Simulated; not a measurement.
Charge is removed step by step from the 2p down level of Ga, starting from [He] 2s2 2p(up 3, down 3) 3s2 3p6 3d10 4s2 4p1. All-electron calculation, scalar-relativistic Kohn-Sham, PBE, spin-polarised, spherical densities, finite nucleus; open shells are filled with parallel spins first; Fermi nuclear charge, rms radius 3.9973 fm. Program: a radial shooting solver on a logarithmic mesh with Libxc functionals. At the starting occupation the eigenvalue is -1098.8 eV. Estimate the energy to remove one whole electron from this level, the eigenvalue at the end, and how far E(n) bends from a straight line.

Answer. Delta-SCF 1129.5 eV; final eigenvalue -1162.1 eV; the deviation from the straight line is -7.926 eV at 0.5 electron removed, the largest on the grid computed. Slater's transition state (half an electron removed) gives 1129.9 eV. Integrating minus the eigenvalue over the occupation (Janak's theorem) gives 1130.1 eV. In this scalar-relativistic scheme the density is built from large components alone, so the theorem holds only approximately. The mean slope of the eigenvalue, de/dn, is 63.4 eV per electron.

Time and hardware: 9 timed runs behind this took 0.14 to 0.15 s of wall time each (median 0.14 s), on one thread (processor not recorded).
